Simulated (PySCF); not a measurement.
# Telling isomers of C₄H₅Br apart by NMR

[PySCF 2.14: σ from GIAO-PBE0/pcSseg-1; spin–spin couplings from B3LYP/pcJ-1 (pcSseg-1 on Br) (spin–dipole term left out of most H,H and C,H couplings); geometry: PBE0-D3(BJ)/def2-SVP; a single conformation; no relativistic terms; no solvent; rapidly exchanging positions averaged]

Scale: ¹H (σ = 31.27 ppm), ¹³C (σ = 184.41 ppm) against TMS (reference shieldings calculated alike). Multiplet labels drop J under 1 Hz and among equivalent protons, and merge close values. Unscaled 3J(H,H) run several per cent high. Shifts are as computed. Against solution values, carbons near 30 ppm lie about +2 ppm off and those near 130 ppm about +5 ppm; carbons on Br a further +13 ppm. Of 1211 compounds with measured shifts, 218 miss one by over three times the rms of a fit or turn the order of signals round; such compounds aren't used in these exercises. Spin–orbit coupling, which shields carbons bonded to Br, is absent.

(1) Tabulate the signals of `C[C@H]1C=C1Br`, `C=C/C=C\Br`, `C=C1C[C@H]1Br`, `BrC1=CCC1` and their relative energies.

(2) What is the quickest way to tell C=C/C=C\Br from C=C1C[C@H]1Br?

(3) What is the quickest way to tell C=C/C=C\Br from BrC1=CCC1?

(4) What is the quickest way to tell C=C1C[C@H]1Br from BrC1=CCC1?

Results:

(1) 
```json
{"SMILES": "C[C@H]1C=C1Br", "carbon types": "1×C 2×CH 1×CH3", "δC": "138.2, 124.0, 26.3, 23.8", "δH": "7.33 (d, 1H), 2.04 (qd, 1H), 1.17 (d, 3H)", "E rel. (kcal/mol)": "30.9"}
{"SMILES": "C=C/C=C\\Br", "carbon types": "3×CH 1×CH2", "δC": "142.5, 139.8, 130.0, 129.1", "δH": "7.05 (dtd, 1H), 6.49 (ddd, 1H), 6.07 (dq, 1H), 5.65 (dtd, 1H), 5.59 (dt, 1H)", "E rel. (kcal/mol)": "0.0"}
{"SMILES": "C=C1C[C@H]1Br", "carbon types": "1×C 1×CH 2×CH2", "δC": "140.9, 118.0, 27.7, 17.4", "δH": "6.22 (td, 1H), 6.04 (q, 1H), 3.15 (m, 1H), 1.72 (m, 1H), 1.35 (dtd, 1H)", "E rel. (kcal/mol)": "16.7"}
{"SMILES": "BrC1=CCC1", "carbon types": "1×C 1×CH 2×CH2", "δC": "147.5, 141.4, 41.5, 30.7", "δH": "6.29 (tt, 1H), 2.74 (m, 2H), 2.57 (m, 2H)", "E rel. (kcal/mol)": "5.4"}
```

Energies are electronic energies at PBE0/pcSseg-1 on these geometries, without zero-point or thermal terms, each for the one conformer computed, which needn't be the lowest.

(2) Both give the same number of carbon signals, but DEPT or the intensities differ. The first has an alkene CH at 142.5 ppm, the second a fully substituted alkene carbon (C) at 140.9 ppm. In the proton spectra the most deshielded non-exchanging signals are 7.05 (dtd, J = 18.7, 11.8, 1.5 Hz, 1H) and 6.22 (td, J = 3.7, 1.5 Hz, 1H).

(3) Both give the same number of carbon signals, but DEPT or the intensities differ. The first has a terminal =CH2 carbon at 129.1 ppm, the second a fully substituted alkene carbon (C) at 141.4 ppm. Their most deshielded carbons lie at 142.5 and 147.5 ppm. In the proton spectra the most deshielded non-exchanging signals are 7.05 (dtd, J = 18.7, 11.8, 1.5 Hz, 1H) and 6.29 (tt, J = 1.9, 1.1 Hz, 1H).

(4) Both give the same number of carbon signals, with the same numbers of each carbon type, so the positions decide. The first has a terminal =CH2 carbon at 118.0 ppm, the second an alkene CH at 147.5 ppm. Their most deshielded carbons lie at 140.9 and 147.5 ppm.

Cost: 8 timed runs behind this (inputs of 10 atoms) took 11 to 51 s of wall time each (median 21 s), on one thread (processor not recorded).
